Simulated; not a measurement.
C6H10Cl2Si, SMILES `C=CC[Si](Cl)(Cl)CC=C` at its PBE0-D4/def2-TZVP geometry, where that method's forces vanish. Charge 0, multiplicity 1.

```xyz
19

C    -0.5749    2.5903    0.2410
C    -0.1191    1.6656    1.0762
C    -0.9171    0.5222    1.6009
Si   -0.3093   -1.1522    1.0346
Cl   -1.5218   -2.5677    1.9081
Cl    1.6007   -1.4278    1.7324
C    -0.3338   -1.4528   -0.8100
C     0.5753   -0.5551   -1.5790
C     1.7580   -0.9126   -2.0612
H     0.0619    3.3919   -0.1133
H    -1.6016    2.5816   -0.1125
H     0.9163    1.7159    1.4055
H    -0.8860    0.4931    2.6966
H    -1.9692    0.6060    1.3085
H    -0.0674   -2.5045   -0.9544
H    -1.3761   -1.3357   -1.1292
H     0.2370    0.4684   -1.7135
H     2.3838   -0.2071   -2.5942
H     2.1434   -1.9196   -1.9366
```

Problem. What forces (eV/Å) does r2SCAN-D4/def2-TZVPP give on these atoms in the Gaussian-basis code of the program? (Estimate.)

Solution. The program gave:
```
C1  -0.071  0.175 -0.140
C2   0.104 -0.063  0.092
C3  -0.049 -0.043  0.019
Si4 -0.005  0.003  0.008
Cl5 -0.058 -0.057  0.032
Cl6  0.077 -0.003  0.017
C7  -0.060 -0.030  0.016
C8  -0.121  0.101  0.017
C9   0.215 -0.049 -0.092
H10 -0.008 -0.015  0.000
H11  0.009 -0.004  0.004
H12  0.003 -0.007  0.011
H13  0.000 -0.010  0.005
H14 -0.004  0.013  0.004
H15  0.003 -0.003 -0.002
H16 -0.009 -0.002 -0.001
H17 -0.012  0.000  0.000
H18 -0.008 -0.012  0.008
H19 -0.007  0.007  0.003
```

Wall times of runs on this molecule (19 atoms): PBE0-D4/def2-TZVPP single point, 4.2 s; r2SCAN-D4/def2-TZVPP single point, 5.5 s; PBE0-D4/def2-TZVP relaxation, 41 s. They ran on one NVIDIA H100 GPU, with 6 threads (processor not recorded). Some GPUs were shared with other jobs. The program was a development build.
